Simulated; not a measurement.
All-electron atom: Rf in [Rn] 5f14 6d2 7s2.

All-electron calculation, scalar-relativistic Kohn-Sham, Slater X-alpha with alpha = 0.687, spin-polarised, spherical densities, finite nucleus; open shells are filled with parallel spins first (spin-orbit coupling, left out, can overturn this in heavy ions); Fermi nuclear charge, rms radius 5.95 fm (estimated from 0.836 A^(1/3) + 0.57 fm). Program: a radial shooting solver on a logarithmic mesh with Libxc functionals.

Energy parts (eV):
| part | energy |
|---|---|
| total | -1046242.96 |
| kinetic | 1308291.83 |
| electron-nucleus | -2720664.64 |
| Hartree | 381929.86 |
| exchange | -15800.01 |

Orbitals (lengths in bohr, moments of r in powers of bohr):
[
 {"orbital": "1s down", "occ.": "1", "eigenvalue (eV)": "-157569.6", "<r>": "0.01124"},
 {"orbital": "1s up", "occ.": "1", "eigenvalue (eV)": "-157569.6", "<r>": "0.01124"},
 {"orbital": "2s up", "occ.": "1", "eigenvalue (eV)": "-30969.58", "<r>": "0.04714"},
 {"orbital": "2s down", "occ.": "1", "eigenvalue (eV)": "-30969.55", "<r>": "0.04714"},
 {"orbital": "2p up", "occ.": "3", "eigenvalue (eV)": "-24417.14", "<r>": "0.04577"},
 {"orbital": "2p down", "occ.": "3", "eigenvalue (eV)": "-24417.12", "<r>": "0.04577"},
 {"orbital": "3s up", "occ.": "1", "eigenvalue (eV)": "-8115.892", "<r>": "0.1222"},
 {"orbital": "3s down", "occ.": "1", "eigenvalue (eV)": "-8115.890", "<r>": "0.1222"},
 {"orbital": "3p up", "occ.": "3", "eigenvalue (eV)": "-6345.092", "<r>": "0.1295"},
 {"orbital": "3p down", "occ.": "3", "eigenvalue (eV)": "-6345.090", "<r>": "0.1295"},
 {"orbital": "3d up", "occ.": "5", "eigenvalue (eV)": "-5092.297", "<r>": "0.1187"},
 {"orbital": "3d down", "occ.": "5", "eigenvalue (eV)": "-5092.287", "<r>": "0.1187"},
 {"orbital": "4s up", "occ.": "1", "eigenvalue (eV)": "-2210.405", "<r>": "0.2616"},
 {"orbital": "4s down", "occ.": "1", "eigenvalue (eV)": "-2210.391", "<r>": "0.2616"},
 {"orbital": "4p up", "occ.": "3", "eigenvalue (eV)": "-1635.033", "<r>": "0.2877"},
 {"orbital": "4p down", "occ.": "3", "eigenvalue (eV)": "-1635.018", "<r>": "0.2877"},
 {"orbital": "4d up", "occ.": "5", "eigenvalue (eV)": "-1157.782", "<r>": "0.2969"},
 {"orbital": "4d down", "occ.": "5", "eigenvalue (eV)": "-1157.765", "<r>": "0.2969"},
 {"orbital": "4f up", "occ.": "7", "eigenvalue (eV)": "-687.4555", "<r>": "0.2850"},
 {"orbital": "4f down", "occ.": "7", "eigenvalue (eV)": "-687.4417", "<r>": "0.2850"},
 {"orbital": "5s up", "occ.": "1", "eigenvalue (eV)": "-523.2084", "<r>": "0.5247"},
 {"orbital": "5s down", "occ.": "1", "eigenvalue (eV)": "-523.1815", "<r>": "0.5247"},
 {"orbital": "5p up", "occ.": "3", "eigenvalue (eV)": "-335.5976", "<r>": "0.5993"},
 {"orbital": "5p down", "occ.": "3", "eigenvalue (eV)": "-335.5767", "<r>": "0.5993"},
 {"orbital": "5d up", "occ.": "5", "eigenvalue (eV)": "-168.5685", "<r>": "0.6877"},
 {"orbital": "5d down", "occ.": "5", "eigenvalue (eV)": "-168.5405", "<r>": "0.6876"},
 {"orbital": "6s up", "occ.": "1", "eigenvalue (eV)": "-76.5636", "<r>": "1.142"},
 {"orbital": "6s down", "occ.": "1", "eigenvalue (eV)": "-76.2215", "<r>": "1.139"},
 {"orbital": "6p up", "occ.": "3", "eigenvalue (eV)": "-32.9701", "<r>": "1.465"},
 {"orbital": "6p down", "occ.": "3", "eigenvalue (eV)": "-32.2237", "<r>": "1.455"},
 {"orbital": "5f up", "occ.": "7", "eigenvalue (eV)": "-16.6998", "<r>": "0.9449"},
 {"orbital": "5f down", "occ.": "7", "eigenvalue (eV)": "-16.5013", "<r>": "0.9385"},
 {"orbital": "7s up", "occ.": "1", "eigenvalue (eV)": "-5.7328", "<r>": "3.258"},
 {"orbital": "7s down", "occ.": "1", "eigenvalue (eV)": "-4.4311", "<r>": "3.371"},
 {"orbital": "6d up", "occ.": "2", "eigenvalue (eV)": "-2.0022", "<r>": "2.832"},
 {"orbital": "6d down", "occ.": "0", "eigenvalue (eV)": "-0.7608", "<r>": "3.051"}
]

The highest occupied level is 6d up at -2.002 eV. The electron density at the nucleus is 1.942e+07 e/bohr^3 (large components only). Summed over all electrons, <r^2> = 89.07 bohr^2, which gives a Langevin (diamagnetic) susceptibility term of -70.5 x 10^-6 cm^3/mol.

Run time: the calculation behind this took 0.49 s of wall time on one thread (processor not recorded).
